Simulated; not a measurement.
One start relaxed at several levels (unnamed code in def2-TZVP; PBE unrestricted, r2SCAN unrestricted, B3LYP (VWN5) unrestricted, PBE0 unrestricted): AlBr3, multiplicity 1.

```xyz
4

Al    -0.0146     0.0048     0.0144
Br    -1.8106    -1.3155    -0.0972
Br     0.0203     1.9791    -1.0459
Br     1.8049    -0.6684     1.1287
```
Charge 0, spin multiplicity 1.

Bonds are judged by distance (1.2 times the sum of covalent radii, 1.32 for bridging hydrogen, 1.5 where pieces are held stiffly; atoms across a flat four-ring of two O, N, S or halogen bridges, and doubly bridged s-block atoms, are not joined).

```json
[
 {"level": "PBE", "first stationary point": "minimum", "lowering from it (kcal/mol)": "0.0", "final structure": "same bonds, trigonal planar", "point group": "D3h", "Al–Br bonds (Å)": "2.248", "lowest mode (cm⁻¹)": "86", "rough cost (core-s, shared machine)": "90"},
 {"level": "r2SCAN", "first stationary point": "minimum", "lowering from it (kcal/mol)": "0.0", "final structure": "same bonds, trigonal planar", "point group": "D3h", "Al–Br bonds (Å)": "2.231", "lowest mode (cm⁻¹)": "91", "rough cost (core-s, shared machine)": "200"},
 {"level": "B3LYP (VWN5)", "first stationary point": "minimum", "lowering from it (kcal/mol)": "0.0", "final structure": "same bonds, trigonal planar", "point group": "D3h", "Al–Br bonds (Å)": "2.243", "lowest mode (cm⁻¹)": "90", "rough cost (core-s, shared machine)": "200"},
 {"level": "PBE0", "first stationary point": "minimum", "lowering from it (kcal/mol)": "0.0", "final structure": "same bonds, trigonal planar", "point group": "D3h", "Al–Br bonds (Å)": "2.230", "lowest mode (cm⁻¹)": "90", "rough cost (core-s, shared machine)": "200"}
]
```

No other multiplicity that converged ends lower. At the end point <S²> = 0.00.
